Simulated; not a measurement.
Abridged output of a molecular run:

```
Functional definition: HF
  name "HF"
  cite "Fock, Z. Phys. 61, 126 (1930) doi:10.1007/BF01340294"
  parent pbe
  exchange = exact_x
  correlation = 0
3358 factors; integrals over basis functions are off by at most 1.3e-3 eV
mean field evaluation 1: about -34235.4035 eV, gradient 8.7e1 eV
mean field evaluation 2: about -34236.0463 eV, gradient 8.7e1 eV
mean field evaluation 4: about -34248.3177 eV, gradient 5.5e0 eV
mean field evaluation 8: about -34248.4309 eV, gradient 4.4e-1 eV
mean field -34248.43178045 eV, -1258.6066535108 hartree, gradient 5.9e-6 eV, S^2 0.000000; 0 other end points of the search recorded, 0 dependent functions left out
16 core orbitals not correlated: weight in the atoms' cores, before any rotation towards them, 1.000 or more for the frozen orbitals, at most 0.000 for the correlated occupied ones
reference -34248.43178045 eV, -1258.6066535108 hartree; 48, 48 occupied and 432, 432 virtual orbitals, 3358 factors
second order -93.72878261 eV of doubles, -0.00000000 eV of singles
cycle   1  -91.73241515 eV  change     2.0e0 eV  update   1.8e-1
cycle   2  -93.56499918 eV  change    -1.8e0 eV  update   5.0e-2
cycle   3  -93.93485630 eV  change   -3.7e-1 eV  update   2.3e-2
cycle   4  -93.87204268 eV  change    6.3e-2 eV  update   4.9e-3
cycle   5  -93.86450917 eV  change    7.5e-3 eV  update   2.1e-3
cycle   6  -93.86782808 eV  change   -3.3e-3 eV  update   5.9e-4
cycle   7  -93.86756762 eV  change    2.6e-4 eV  update   2.0e-4
cycle   8  -93.86722512 eV  change    3.4e-4 eV  update   5.6e-5
cycle   9  -93.86721954 eV  change    5.6e-6 eV  update   2.0e-5
perturbative correction -3.14898377 eV, -0.1157230190 hartree
Total energy: -34345.44798376 eV, -1262.1719332223 hartree
```

Its atoms:

Z-matrix (Å, degrees):
```
C
F 1 1.328
F 1 1.328 2 108.4
F 1 1.319 2 108.7 3 117.9
O 1 1.356 2 111.5 3 -123.1
B 5 1.364 1 125.3 2 60.7
O 6 1.364 5 120.0 1 -0.0
O 6 1.364 5 120.0 1 180.0
C 7 1.356 6 125.3 5 180.0
C 8 1.356 6 125.3 5 -0.0
F 9 1.328 7 111.5 6 -60.6
F 9 1.328 7 111.5 6 60.7
F 9 1.319 7 108.1 6 -180.0
F 10 1.319 8 108.1 6 -180.0
F 10 1.328 8 111.5 6 60.7
F 10 1.328 8 111.5 6 -60.6
```

**Question.** Which basis set was used?
A. def2-TZVPP
B. def2-SVPD
C. def2-TZVPPD
D. cc-pV(D+d)Z

**Answer.** A. It gives 496 functions.

**Question.** Write the keys of the input that set method, charge and spin (a neutral closed shell needs none for the last two).

**Answer.** 
```yaml
correlation: {method: ccsd_t}
```

Wall-clock times of runs on this molecule (16 atoms): CCSD(T)/def2-SVP single point, 4.5 s; CCSD(T)/def2-TZVPP single point, 71 s. They ran on one NVIDIA H100 GPU, with 11 threads of AMD EPYC 7R13. The hosts were shared, and the program was a development build.
